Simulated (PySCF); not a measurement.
ZnCl2, SMILES [Cl][Zn][Cl]. Atoms are numbered in the order given.

```xyz
3

Zn     0.0000     0.0000     0.0000
Cl     0.0000     0.0000    -2.0984
Cl     0.0000     0.0000     2.0984
```

Coordinates come from a B3LYP-D3(BJ)/def2-TZVP optimisation. The isomer is the one that the SMILES or the coordinates give; other isomers of the formula were not compared.

Level of theory: ωB97X/def2-TZVPD in PySCF.

Mulliken values depend strongly on the basis, most of all with diffuse functions as here. ESP charges are fitted to the potential on shells at 1.4 to 2.0 van der Waals radii. Atomic charges (e):

| atom | ESP fit | IAO | Mulliken | meta-Löwdin |
|---|---|---|---|---|
| Zn1 | ___ | 1.38 | 0.40 | 1.29 |
| Cl2 | ___ | -0.69 | -0.20 | -0.65 |
| Cl3 | ___ | -0.69 | -0.20 | -0.65 |

Fill in the missing entries. (An estimate is asked for; the answer gives what the named calculation found.)


- Zn1, ESP fit: 0.68
- Cl2, ESP fit: -0.34
- Cl3, ESP fit: -0.34
